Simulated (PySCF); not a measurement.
Input and output

[At5]2+ (quartet). PySCF 2.14.0, UKS B3LYP, At def2-SVP with ECP60; non-relativistic Hamiltonian with scalar-relativistic core potentials where named; density fitting; no spin-orbit coupling. Purpose: one electron removed, vertical, quartet.

```python
mol = gto.M(atom='''
At     3.93931    -2.03384     0.00000
At    -0.73810     4.30795     0.00000
At    -2.01447     1.63321    -0.00001
At    -2.16411    -1.59374     0.00001
At     0.97737    -2.31357    -0.00001''',
    basis={'At': 'def2-SVP'},
    ecp={'At': 'def2-SVP'},
    charge=2, spin=3)
mf = dft.UKS(mol, xc='B3LYP')
mf.grids.atom_grid = (50, 194)
mf = mf.density_fit()  # fitting sets: At def2-universal-JKFIT
mf.conv_tol = 1e-08; mf.max_cycle = 55
mf.kernel(dm0)  # dm0: converged density of the relaxed state
```

Run from Python with OMP_NUM_THREADS=4; the lines above give its settings. Where DIIS fails, smearing, a level shift and second-order steps follow.
It took 4.1 s on 4 threads of Intel(R) Xeon(R) Platinum 8375C CPU @ 2.90GHz (Ice Lake) (shared host), from an already converged density.

Problem. Where do the frontier levels lie, over both spins?

Solution. HOMO -14.15 eV, LUMO -13.32 eV. 

Problem. What are the Mulliken charges and spins?

Solution. 
```tsv
atom	charge (e)	spin (e)
At1	0.479	0.751
At2	0.469	0.712
At3	0.405	0.503
At4	0.255	0.552
At5	0.393	0.482
```

Problem. How does its energy compare with the relaxed triplet of charge +1 in vacuum?

Solution. It lies 11.821 eV higher.

Open shells may have lower solutions than the one found.
